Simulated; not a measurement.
Relaxation path of [BO(CH3)2]− (start shape: T-shaped, trans C/C). Level of theory: PBE0-D3(BJ)/def2-TZVPD, restricted.

```xyz
10

B     -0.1358     0.0000     0.0000
C     -0.1358     0.0000     1.6092
H     -1.1633     0.0000     1.9730
H      0.3780    -0.8898     1.9730
H      0.3780     0.8898     1.9730
C     -0.1358     0.0000    -1.6092
H      0.8917     0.0000    -1.9730
H     -0.6495    -0.8898    -1.9730
H     -0.6495     0.8898    -1.9730
O      1.2220     0.0000     0.0000
```
Charge -1, spin multiplicity 1.

Energy above the end point at the optimiser's evaluations (trial steps that it rejected included):

```
evaluation | kcal/mol
        1 | ############################## 80.38
        2 | ############### 39.01
        3 | ####### 20.07
        4 | #### 9.74
        5 | ## 4.69
        6 | # 1.46
        7 |  0.24
        8 |  0.01
        9 |  0.01
       10 |  0.00
```

Distances along the way (Å):

| evaluation | B1–O10 | B1–C2 | B1–C6 |
|---|---|---|---|
| 1 | 1.36 | 1.61 | 1.61 |
| 2 | 1.34 | 1.64 | 1.63 |
| 4 | 1.31 | 1.68 | 1.68 |
| 6 | 1.29 | 1.63 | 1.63 |
| 8 | 1.29 | 1.64 | 1.64 |
| 10 | 1.29 | 1.64 | 1.64 |

Outcome: the intended bonds are there, in a shape that is trigonal planar; first-order saddle, 96i cm⁻¹ (Cs). The symmetry of the start probably held the run here. Following the imaginary mode down leads 0.42 kcal/mol lower, to a minimum (same bonds, trigonal planar; C2v).
